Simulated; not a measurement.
The gradient vanishes at this geometry of Hg2Cl2 (point group D∞h).

```xyz
4

Hg     0.0000     0.0000    -1.2582
Hg     0.0000     0.0000     1.2582
Cl     0.0000     0.0000    -3.5372
Cl     0.0000     0.0000     3.5372
```
Charge 0, spin multiplicity 1.

Problem. A frequency calculation with frozen-core MP2/def2-TZVP with def2 ECPs, restricted as run follows. What does it show?

Solution. Minimum. Modes (cm⁻¹): 53, 53, 93, 93, 172, 362, 384. Another start of this set ends 1.19 kJ/mol lower at this level (Cl2Hg + Hg, closest contact Hg···Hg 3.26 Å; C2v). Spin–orbit coupling is left out, which matters for heavy atoms.
